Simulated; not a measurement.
C₂H₅F₂Ga, SMILES `C[CH2][Ga]([F])[F]` at its PBE0-D4/def2-TZVP geometry, where that method's forces vanish. Charge 0, multiplicity 1.

| atom | x (Å) | y (Å) | z (Å) |
| --- | --- | --- | --- |
| C1 | 0.428 | -0.264 | -1.246 |
| C2 | -0.399 | -0.563 | -0.002 |
| Ga3 | -0.190 | 0.734 | 1.437 |
| F4 | 0.851 | 2.139 | 1.354 |
| F5 | -1.005 | 0.665 | 2.983 |
| H6 | 0.264 | -1.029 | -2.010 |
| H7 | 1.498 | -0.241 | -1.027 |
| H8 | 0.169 | 0.701 | -1.685 |
| H9 | -1.468 | -0.602 | -0.228 |
| H10 | -0.149 | -1.539 | 0.424 |

(1) For each bond, give half the difference of the two atoms' forces along it (eV/Å; positive pushes the atoms apart) under PBE-D4, r2SCAN-D4, B3LYP-D4, ωB97M-V in def2-TZVPP. (Best estimate.)

Answers

(1) The calculation gave: 
```json
{"bond": "C1–C2", "length (Å)": "1.524", "PBE-D4": "-0.03", "r2SCAN-D4": "0.13", "B3LYP-D4": "0.19", "ωB97M-V": "0.25"}
{"bond": "C1–H6", "length (Å)": "1.093", "PBE-D4": "0.13", "r2SCAN-D4": "-0.02", "B3LYP-D4": "-0.06", "ωB97M-V": "-0.10"}
{"bond": "C1–H7", "length (Å)": "1.092", "PBE-D4": "0.10", "r2SCAN-D4": "-0.04", "B3LYP-D4": "-0.07", "ωB97M-V": "-0.08"}
{"bond": "C1–H8", "length (Å)": "1.092", "PBE-D4": "0.10", "r2SCAN-D4": "-0.04", "B3LYP-D4": "-0.07", "ωB97M-V": "-0.08"}
{"bond": "C2–Ga3", "length (Å)": "1.948", "PBE-D4": "-0.18", "r2SCAN-D4": "-0.04", "B3LYP-D4": "0.02", "ωB97M-V": "-0.11"}
{"bond": "C2–H9", "length (Å)": "1.094", "PBE-D4": "0.10", "r2SCAN-D4": "-0.03", "B3LYP-D4": "-0.12", "ωB97M-V": "-0.10"}
{"bond": "C2–H10", "length (Å)": "1.094", "PBE-D4": "0.10", "r2SCAN-D4": "-0.03", "B3LYP-D4": "-0.12", "ωB97M-V": "-0.10"}
{"bond": "Ga3–F4", "length (Å)": "1.750", "PBE-D4": "0.42", "r2SCAN-D4": "0.01", "B3LYP-D4": "0.18", "ωB97M-V": "0.07"}
{"bond": "Ga3–F5", "length (Å)": "1.749", "PBE-D4": "0.41", "r2SCAN-D4": "0.01", "B3LYP-D4": "0.18", "ωB97M-V": "0.08"}
```

B3LYP here is the variant with VWN-RPA as its local correlation; programs differ in this.

Computed with an electronic-structure code.

Wall-clock times of runs on this molecule (10 atoms): PBE-D4/def2-TZVPP single point, 2.6 s; PBE0-D4/def2-TZVPP single point, 3.1 s; r2SCAN-D4/def2-TZVPP single point, 5.5 s; B97M-V/def2-TZVPP single point, 11 s; PBE0-D4/def2-TZVP relaxation, 52 s; PBE0-D4/def2-TZVP vibrational analysis, 2.6 min. They ran on 4 threads of Arm Neoverse V1. The hosts were shared with other jobs. The program was a development build.
